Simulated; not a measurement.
Isolated molecules relaxed with PBE0-D4/def2-TZVP; ΔE leaves out vibrations. CCSD(T)/CBS adds triple-zeta CCSD(T) − MP2 to the extrapolated MP2 energy (def2 sets, frozen cores). This one scheme is used for every species. DFT in def2-TZVPP. One conformer a species, not always the lowest. Close contacts that the SMILES don't draw, and that count in the energies: H···Al 2.01 Å in `[AlH2][S][AlH][SiH3]`.

`C[CH2][AlH][AlH][SiH3]` + `[AlH2][SH]` → `[AlH2][S][AlH][SiH3]` + `C[CH2][AlH2]`  (cleavage of the Al–Al bond)

```tsv
level	ΔE (kcal/mol)
PBE-D4	-28.0
CCSD/def2-TZVPP	-27.4
CCSD(T)/def2-TZVPP	-28.4
SCS-MP2/def2-QZVPP	-30.9
```

Q: What does CCSD(T)/CBS give? (Best estimate.)

A: The calculation gave: -29.9 kcal/mol. The listed levels differ from it by 1.9, 2.5, 1.5, -1.0 kcal/mol.

Largest T1 diagnostic among the species: 0.013.

In def2-TZVPP, CCSD(T) changes the Hartree–Fock value by −3.3 kcal/mol (the triples alone add −1.0 kcal/mol) and MP2 changes it by −6.9 kcal/mol. From PBE to PBE0 (25 % exact exchange), in def2-TZVPP and without D4, ΔE moves by −1.3 kcal/mol.

CCSD(T)/CBS has its own doubt, a few kJ/mol and more with outer-core shells, so smaller differences from it don't rank the levels.

Wall-clock times of runs on species here (5 to 15 atoms): PBE-D4/def2-TZVPP single point (4 runs), 1.6 to 6 s each; CCSD(T)/def2-TZVPP single point (4 runs), 5.5 s to 10 min each. They ran on 2 to 4 threads of Arm Neoverse V1 or Intel Xeon 6975P-C (where recorded). Some hosts were shared, so the times are rough. The program was a development build.
